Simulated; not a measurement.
Family: Si29H36 with surface Si-H replaced by Si-CH3. Gas-phase values, no solvent. Each species was relaxed from one start; no search for lower structures was made at this level.

The dipole moment from two functionals at the same geometries (PBE-D3(BJ)/def2-SVP), both: PBE-D3(BJ)/def2-SVP and PBE0-D3(BJ)/def2-SVP.

```csv
species,PBE-D3(BJ)/def2-SVP (D),PBE0-D3(BJ)/def2-SVP (D)
0 of 12 monohydride sites (Si29H36 nanodot),0.00,0.00
"1 of 12 monohydride sites (Si29H35(CH3)1 nanodot, groups spread as far apart as possible)",1.05,1.00
"4 of 12 monohydride sites (Si29H32(CH3)4 nanodot, groups spread as far apart as possible)",0.00,0.00
"6 of 12 monohydride sites (Si29H30(CH3)6 nanodot, groups spread as far apart as possible)",1.26,1.20
```

Over these rows, drawn at random from the members with no instability flagged (it was tested for open shells, ions and some series alone), PBE minus PBE0-D3(BJ): mean +0.03 D, from 0.00 D to +0.06 D.
